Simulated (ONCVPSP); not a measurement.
## actinium (Ac): one change to an ONCV potential, before and after

ONCVPSP 4.0.1 input, shortened (lines: element, Z, core and valence counts, functional; n l f; lmax; l rc ep ncon nbas qcut; lloc lpopt rc5 dvloc0; l nproj debl; icmod fcfact rcfact), PBE, scalar-relativistic:

```
  Ac 89.00   13    4        4      upf
    1    0    2.00
    2    0    2.00
    2    1    6.00
    3    0    2.00
    3    1    6.00
    3    2   10.00
    4    0    2.00
    4    1    6.00
    4    2   10.00
    4    3   14.00
    5    0    2.00
    5    1    6.00
    5    2   10.00
    6    0    2.00
    6    1    6.00
    6    2    1.00
    7    0    2.00
    3
    0    2.55    0.00    3    6    5.50
    1    2.05    0.00    4    9    4.70
    2    3.35    0.00    4    7    3.00
    3    2.60    0.35    4    8    4.50
    4    3    1.35    0.00
    0    3    1.70
    1    3    1.80
    2    1    1.50
    3    2    0.40
    0    0.00    0.00
```

In the f channel the program set the typed energies aside and used 0.001, 0.401 Ha.

Change: d: nproj 2.

Cutoffs: the cutoffs (Ha) at which the residual kinetic energy of the hardest occupied pseudo-wave falls to 1 and 0.1 mHa per electron; they do not see the model core or the augmentation charge, which bear on the density cutoff. Errors are all-electron minus pseudo energies relative to the spin-unpolarised reference configuration.

**Question.** How do hardness, ghosts and transferability respond?

**Answer.** The potential gets neither clearly harder nor softer (10 Ha and 31 Ha → 10 Ha and 31 Ha); both files keep a bound ghost (s); of the 3 tests that both files solve, the error grows in 3 and shrinks in 0 by more than 15 % and 0.3 meV (median size 3.0 → 5.5 meV); the range in which the d phases agree widens (upper end 0.5 → 3.0).

| quantity | base | changed |
| --- | --- | --- |
| cutoff, loose | 10 Ha | 10 Ha |
| cutoff, tight | 31 Ha | 31 Ha |
| bound ghosts | s | s |
| GHOST(+) flags under 300 eV | p at 152.0 eV | d at 88.8 eV, p at 152.0 eV |
| tests with a reliable result | 3 of 4 | 3 of 4 |
| error for 6s2 6p6 6d1 7s1, meV [ΔE 6.26 eV] | -1.7 | -2.1 |
| error for 6s2 6p6 6d1 7s0, meV [ΔE 17.51 eV] | -3.0 | -5.5 |
| error for 6s2 6p5 6d1 7s2, meV [ΔE 24.32 eV] | -16 | -26 |
| s: phases at 2.59 bohr within 0.05 rad from the reference energy up to (Ha; the scan ends near 5) | to the end of the scan | to the end of the scan |
| p: phases at 2.08 bohr within 0.05 rad from the reference energy up to (Ha; the scan ends near 5) | to the end of the scan | to the end of the scan |
| d: phases at 3.41 bohr within 0.05 rad from the reference energy up to (Ha; the scan ends near 5) | 0.5 | 3.0 |
| f: phases at 2.64 bohr within 0.05 rad from the reference energy up to (Ha; the scan ends near 5) | 1.0 | 1.0 |

Base: The cutoffs count occupied waves only; projector 1 of the f channel, the hardest unoccupied one, needs 37 Ha at the loose tolerance. Changed file: The cutoffs count occupied waves only; projector 1 of the f channel, the hardest unoccupied one, needs 37 Ha at the loose tolerance. A true bound ghost makes a file unfit for plane-wave use even where its test errors are small: the radial tests pick states by their node count and pass the ghost by.

Of two timed runs behind this, the shorter needed 4.9 s of wall time and the longer 5.4 s, on one thread (processor not recorded).
